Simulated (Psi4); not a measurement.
AlCl$_{3}$, charge +1, doublet, geometry from GFN2-xTB (such geometries of metal compounds can be far from the true shape) (a state made from the parent by changing its charge; the spin is typed, not shown lowest).

Here is a job for Psi4.
```
memory 2 GB

molecule {
1 2
Al    0.00646365   -0.00701963   -0.01811267
Cl   -1.72362629   -1.06706196   -0.19564716
Cl    0.09985445    1.91035320   -0.69883215
Cl    1.61882905   -0.83792328    0.90833017
}

set {
  basis def2-sv(p)
  reference uhf
}

energy('scf')
print_variables()
```

Question: What is the computed total energy (HF/def2-SV(P) in Psi4)?

Answer: -1619.6918 Eh

Question: What <S^2> does HF/def2-SV(P) give?

Answer: 0.782

Question: Give the number of basis functions at the level HF/def2-SV(P).

Answer: 72

Question: What is the computed nuclear repulsion energy (HF/def2-SV(P))?

Answer: 302.3183 Eh

These values belong to the state on which the SCF converged, which isn't shown to be the lowest.
